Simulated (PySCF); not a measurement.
States of one metal complex from SC-NEVPT2 in the d shell, PySCF, above the ground state:

```csv
2S+1,degeneracy,energy / cm⁻¹,f (electric dipole)
5,1,0,–
5,1,186,0
5,1,3171,0
5,1,4798,0
5,1,12255,0
3,1,15649,–
3,1,16951,–
3,1,17388,–
3,1,17678,–
3,1,18015,–
3,1,18134,–
3,1,19254,–
```

**Question.** Which of these complexes, all computed at model or optimised geometries, gave the data?
A. [MnBr4]- (d4, tetrahedral)
B. Fe(NH2)2 (d6, linear)
C. [FeCl5]3- (d6, trigonal bipyramidal)
D. [Mn(NCH)3]3+ (d4, trigonal planar)

**Answer.** B. Fe(NH2)2 (d6, linear) has 5Ag, then 5B1g at 186, 5B2g at 3171 cm⁻¹ (NEVPT2). The others: [MnBr4]- (d4, tetrahedral) has 5T2, then 5E at 8323, 3T1 at 13790 cm⁻¹ (NEVPT2); [FeCl5]3- (d6, trigonal bipyramidal) has 5A'', then 5A'' at 577, 5A' at 1828 cm⁻¹ (NEVPT2); [Mn(NCH)3]3+ (d4, trigonal planar) has 5E', then 5A1' at 11835, 5E'' at 12807 cm⁻¹ (NEVPT2).

On Fe(NH2)2: No frequencies were computed for the optimised geometry. 5B1g (186 cm⁻¹) lies within 300 cm⁻¹ of 5Ag at NEVPT2 level, inside the method's error: their order is undecided.

Timing: 4 timed runs behind this (inputs of 5 to 10 atoms) took 6.2 to 48 s of wall time each, on one thread of various Arm Neoverse and Intel Xeon processors. The hosts were shared with other jobs, which can slow a run.
